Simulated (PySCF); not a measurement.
## From a computed spectrum to the compound

A species of 6 atoms with charge 0 has these harmonic modes (PBE0, small Gaussian bases with core potentials, PySCF 2.14.0):

```
cm⁻¹  km/mol  symmetry
 133     5.5         e
 133     5.5         e
 271    10.5        a1
 327     0.1         e
 327     0.1         e
 347     2.0         e
 347     2.0         e
 485    47.6        a1
1032   150.0         e
1032   150.0         e
1074    22.8        a1
2325    78.4        a1
```

Problem. Which species is it, and in which structure?

Solution. ReO3(CN) (singlet):
```xyz
6

Re    0.0986   -0.0986    0.0986
O     1.0559    0.9138    1.0559
O    -0.9138   -1.0559    1.0559
O     1.0559   -1.0559   -0.9138
C    -1.0846    1.0846   -1.0846
N    -1.7557    1.7557   -1.7557
```
Ideal gas at 298.15 K and 1 bar: S = 339.3 J/(mol K), Cp = 92.9 J/(mol K), H − H(0 K) = 19.5 kJ/mol (rigid rotor, harmonic modes, spin degeneracy alone). 
 This is one of several that fit.

Cost: the PySCF run behind this (6 atoms in its input) took 3.1 min on 2 threads of AMD EPYC (Zen 3). The host was shared, so the time is rough.
